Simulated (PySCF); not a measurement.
HI, charge +1, doublet, geometry from GFN2-xTB (a state made from the parent by changing its charge; the spin is typed, not shown lowest) (core potentials on I); PBE0/def2-TZVP, IEF-PCM(water) (PySCF).

This input is right and runs as meant.

Input for PySCF:
```python
from pyscf import gto, scf, dft, solvent

mol = gto.Mole()
mol.atom = '''
    I    -0.000000   -0.000000   -0.030036
    H     0.000000    0.000000    1.591929
'''
mol.basis = 'def2-tzvp'
mol.ecp = {'I': 'def2-tzvp'}
mol.charge = 1
mol.spin = 1
mol.verbose = 4
mol.build()

mf = dft.UKS(mol)
mf.xc = 'pbe0'
mf = mf.PCM()
mf.with_solvent.method = 'IEF-PCM'
mf.with_solvent.eps = 78.3553
mf.kernel()
```

It converges to -298.04297 Eh.

Edit:
```diff
 mf.with_solvent.method = 'IEF-PCM'
-mf.with_solvent.eps = 78.3553
+mf.with_solvent.eps = 1.78
 mf.kernel()
```

What does the program do after this edit?

The optical dielectric constant of water was typed for the static one. The run ends without an error, but with the wrong result: -297.97980 Eh against -298.04297 Eh for the correct input (39.64 kcal/mol).

Edit:
```diff
 mf = mf.PCM()
-mf.with_solvent.method = 'IEF-PCM'
+mf.with_solvent.method = 'IEFPCM-SMD'
 mf.with_solvent.eps = 78.3553
```

What does the program do after this edit?

The model's name is misspelt. The program stops before any SCF cycle: `RuntimeError: Unknown implicit solvent model: IEFPCM-SMD`.

Edit:
```diff
 mf.with_solvent.method = 'IEF-PCM'
-mf.with_solvent.eps = 78.3553
+mf.with_solvent.eps = 'water'
 mf.kernel()
```

Predict the outcome of the edited job.

Eps was given the solvent's name. The program stops before any SCF cycle: `TypeError: unsupported operand type(s) for -: 'str' and 'float'`.
